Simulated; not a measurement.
Starting geometry of a relaxation: ScC, multiplicity 4.

```xyz
2

Sc    -0.0315     0.0007    -1.2346
C      0.0315    -0.0007     1.2346
```
Charge 0, spin multiplicity 4.

### Question
Describe the outcome of relaxing it with PBE0/def2-TZVP, unrestricted.

### Answer
After 6 energy evaluations the energy has fallen by 21.7 kcal/mol and the intended bonds are there. The end point (C∞v): minimum.

Final geometry:
Distances (Å): Sc1–C2 1.858.

No other multiplicity that converged ends lower. At the end point <S²> = 3.76. Bonds are judged by distance (1.2 times the sum of covalent radii, 1.32 for bridging hydrogen, 1.5 where pieces are held stiffly; atoms across a flat four-ring of two O, N, S or halogen bridges, and doubly bridged s-block atoms, are not joined).
